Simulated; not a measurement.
Calculated with an electronic-structure code (gas phase, PBE0-D4/def2-TZVP geometries, no zero-point term in ΔE). CCSD(T)/CBS adds triple-zeta CCSD(T) − MP2 to the extrapolated MP2 energy (def2 sets, frozen cores). This one scheme is used for every species. Each species was taken in one conformer, which may not be the lowest.

`N[SiH](O)CCl` + HCl → `O[SiH](Cl)CCl` + NH₃  (ligand exchange at the Si–N bond)

`N[SiH](O)CCl`:

Cartesian coordinates in Å:
```
N -0.160 -1.438 0.799
Si 0.675 -0.094 0.163
O 1.366 -0.252 -1.322
C -0.585 1.302 0.095
Cl -1.882 0.826 -1.056
H -1.101 -1.635 0.498
H 0.328 -2.280 1.057
H 1.812 0.234 1.052
H 0.769 -0.389 -2.060
H -0.157 2.231 -0.281
H -1.063 1.494 1.055
```

HCl:

Cartesian coordinates in Å:
```
Cl -0.094 0.321 0.545
H 0.094 -0.321 -0.545
```

`O[SiH](Cl)CCl`:

Cartesian coordinates in Å:
```
O -1.625 0.632 -0.620
Si -0.271 -0.264 -0.749
Cl -0.654 -2.264 -0.506
C 0.974 0.229 0.564
Cl 0.155 0.252 2.152
H -2.009 0.704 0.258
H 0.258 -0.054 -2.111
H 1.363 1.232 0.382
H 1.810 -0.467 0.631
```

NH₃:

```xyz
4

N    -0.195   -0.024    0.202
H     0.732    0.099    0.589
H    -0.163   -0.845   -0.391
H    -0.374    0.770   -0.400
```

```json
{"species": "`N[SiH](O)CCl`", "HF/def2-QZVPP energy (Eh)": "-919.33317"}
{"species": "HCl", "HF/def2-QZVPP energy (Eh)": "-460.11222"}
{"species": "`O[SiH](Cl)CCl`", "HF/def2-QZVPP energy (Eh)": "-1323.23610"}
{"species": "NH₃", "HF/def2-QZVPP energy (Eh)": "-56.22439"}
```

(1) Work out ΔE.

Largest T1 diagnostic among the species: 0.010.

## Answers

(1) ΔE = (-1323.23610) + (-56.22439) − (-919.33317) − (-460.11222) = -0.01510 Eh = -39.6 kJ/mol. CCSD(T)/CBS gives -40.9 kJ/mol.

Wall times of runs on species here (2 to 11 atoms): PBE0-D4/def2-TZVP vibrational analysis (2 runs), 1.5 to 7.5 s each on 2 threads; CCSD(T)/def2-QZVPP single point (2 runs), 0.95 to 10 s each on 2 threads; PBE0-D4/def2-TZVP relaxation (4 runs), 0.65 to 55 s each on 2 to 4 threads; MP2/def2-QZVPP single point (2 runs), 30 to 35 s each on 4 threads. They ran on various AMD EPYC and Arm Neoverse processors (where recorded). Some hosts were shared, so the times are rough. The program was a development build.
